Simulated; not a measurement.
Results of a calculation; reference values are marked as such.
La3+, 54 electrons, occupied as [Xe] (the NIST ground configuration). Level of theory: Dirac Kohn-Sham, PBEsol, spin-unpolarised, spherical densities, point nucleus (a radial shooting solver on a logarithmic mesh with Libxc functionals).

Unscreened Slater integrals over Kohn-Sham orbitals (eV). Large and small components are both included.

\begin{tabular}{lr}
integral & value \\ \hline
F0(5p3/2,5p3/2) & 13.775 \\
F2(5p3/2,5p3/2) & 7.4782 \\
F0(5p3/2,5p1/2) & 14.044 \\
G2(5p3/2,5p1/2) & 7.5767 \\
F0(5p3/2,5s1/2) & 14.687 \\
G1(5p3/2,5s1/2) & 9.7955 \\
F0(5p3/2,4d5/2) & 17.129 \\
F2(5p3/2,4d5/2) & 4.9788 \\
G1(5p3/2,4d5/2) & 1.4295 \\
G3(5p3/2,4d5/2) & 1.3926 \\
F0(5p1/2,5p1/2) & 14.335 \\
F0(5p1/2,5s1/2) & 15.036 \\
G1(5p1/2,5s1/2) & 10.314 \\
F0(5p1/2,4d5/2) & 17.739 \\
G3(5p1/2,4d5/2) & 1.5680 \\
F0(5s1/2,5s1/2) & 15.882 \\
F0(5s1/2,4d5/2) & 19.329 \\
G2(5s1/2,4d5/2) & 2.2303 \\
F0(4d5/2,4d5/2) & 31.770 \\
F2(4d5/2,4d5/2) & 16.170 \\
F4(4d5/2,4d5/2) & 10.808 \\
\end{tabular}

Time and hardware: the calculation behind this took 0.19 s (wall time) on one thread (processor not recorded).
